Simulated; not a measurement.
Basis sets compared for trans-Co(NH3)2(tfac)2 (C10H14CoF6N2O4). The state is a quartet with charge 0. Geometry r2SCAN-D4/def2-SVP. The program on 2 threads of AMD EPYC 7R13 on a shared host and a share (18 GiB) of an NVIDIA H100 80GB HBM3; times are rough, and most runs start from earlier orbitals.

```xyz
37

C    -1.0828   -2.5982   -0.9433
C    -2.0631   -3.7344   -0.7794
C    -0.2799   -2.5519   -2.1185
C     0.7733   -1.6451   -2.2964
C     1.6545   -1.7854   -3.5454
C     1.0835    2.5994    0.9437
C     2.0599    3.7389    0.7803
C     0.2816    2.5500    2.1194
C    -0.7714    1.6426    2.2956
C    -1.6531    1.7799    3.5444
Co    0.0020    0.0004   -0.0016
F     1.6162   -0.6532   -4.2666
F     1.2809   -2.7911   -4.3558
F     2.9307   -2.0014   -3.1942
F    -1.2835    2.7870    4.3545
F    -1.6101    0.6479    4.2659
F    -2.9300    1.9905    3.1933
N     1.3943   -0.7545    1.4604
N    -1.3928    0.7557   -1.4607
O    -1.0171   -1.7673    0.0036
O     1.1317   -0.6937   -1.5489
O     1.0188    1.7698   -0.0044
O    -1.1294    0.6927    1.5459
H     1.6427   -0.0593    2.1677
H     2.2639   -1.0657    1.0239
H     0.9953   -1.5548    1.9540
H    -1.0016    1.5654   -1.9451
H    -2.2658    1.0530   -1.0217
H    -1.6327    0.0655   -2.1757
H    -3.0320   -3.3347   -0.4436
H    -1.7045   -4.4021    0.0214
H    -2.1953   -4.3241   -1.6961
H    -0.4255   -3.3222   -2.8761
H     3.0237    3.3459    0.4231
H     2.2052    4.3162    1.7030
H     1.6867    4.4180   -0.0044
H     0.4258    3.3200    2.8775
```

Single mean-field runs in def2-SVP, def2-TZVP are fitted with def2-universal-jkfit. Another isomer (quartet) lies 0.04 eV lower at PBE-D4/def2-SVP; other spin states weren't run for this one.

Binding counts from free atoms (C triplet, Co quartet, F doublet, N quartet, O triplet, H doublet) in the same basis, without a counterpoise term.

| level | functions | energy (Eh) | HOMO (eV) | LUMO (eV) | binding per atom (eV) | wall time |
| --- | --- | --- | --- | --- | --- | --- |
| PBE-D4/def2-SVP | 409 | -2778.9991 | -3.63 | -3.02 | 4.72 | 6 s |
| PBE0-D4/def2-SVP | 409 | -2779.0369 | -6.16 | -1.35 | 4.55 | 8 s |

**Question.** Estimate the rows for PBE-D4/def2-TZVP (with forces), PBE0-D4/def2-TZVP.

**Answer.** 
| level | functions | energy (Eh) | HOMO (eV) | LUMO (eV) | binding per atom (eV) | wall time |
| --- | --- | --- | --- | --- | --- | --- |
| PBE-D4/def2-TZVP (with forces) | 811 | -2780.8127 | -4.02 | -3.45 | 4.60 | 11 s |
| PBE0-D4/def2-TZVP | 811 | -2780.8339 | -6.38 | -1.55 | 4.45 | 18 s |
